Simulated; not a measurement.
`FCCO[SiH3]`. Total charge 0; spin multiplicity 1. All single points use the PBE0-D4/def2-TZVP geometry. It is one conformer, not always the lowest.

```xyz
12

F     1.792   -1.646   -0.308
C     0.831   -1.207   -1.195
C    -0.275   -0.498   -0.468
O     0.186    0.736    0.024
Si   -0.487    1.502    1.313
H     1.312   -0.531   -1.908
H     0.432   -2.079   -1.724
H    -0.636   -1.143    0.345
H    -1.105   -0.343   -1.171
H     0.379    2.666    1.606
H    -1.871    1.960    1.004
H    -0.557    0.583    2.482
```

(1) What is the dipole moment at r2SCAN/def2-TZVPP? (Best estimate.)

(2) And with PBE, B3LYP, ωB97M-V? (Estimate.)

(3) Give the Mulliken charges with r2SCAN, ωB97M-V, B3LYP in def2-TZVPP. (An estimate is asked.)

Answers

(1) Computed: 2.03 D, with components (-1.74, -0.23, -1.02) D in this frame, pointing from negative to positive charge.

(2) Computed: PBE 1.94 D, B3LYP 2.09 D, ωB97M-V 2.09 D.

(3) The calculation gave: 
```
atom  r2SCAN  ωB97M-V  B3LYP
  F1   -0.24    -0.23  -0.25
  C2    0.17     0.04   0.09
  C3    0.12    -0.02   0.04
  O4   -0.39    -0.36  -0.37
 Si5    0.44     0.31   0.42
  H6    0.04     0.09   0.08
  H7    0.02     0.08   0.07
  H8    0.04     0.10   0.07
  H9    0.04     0.10   0.07
 H10   -0.07    -0.02  -0.06
 H11   -0.09    -0.05  -0.08
 H12   -0.08    -0.04  -0.07
```

B3LYP here is the variant with VWN-RPA as its local correlation; programs differ in this.

Wall times of runs on this molecule (12 atoms): PBE0-D4/def2-TZVPP single point, 3.5 s; B97M-V/def2-TZVPP single point, 12 s; wB97M-V/def2-TZVPP single point, 14 s; PBE0-D4/def2-TZVP relaxation, 58 s; PBE0-D4/def2-TZVP vibrational analysis, 3.1 min. They ran on 4 threads of Arm Neoverse V1. The hosts were shared, and the program was a development build.
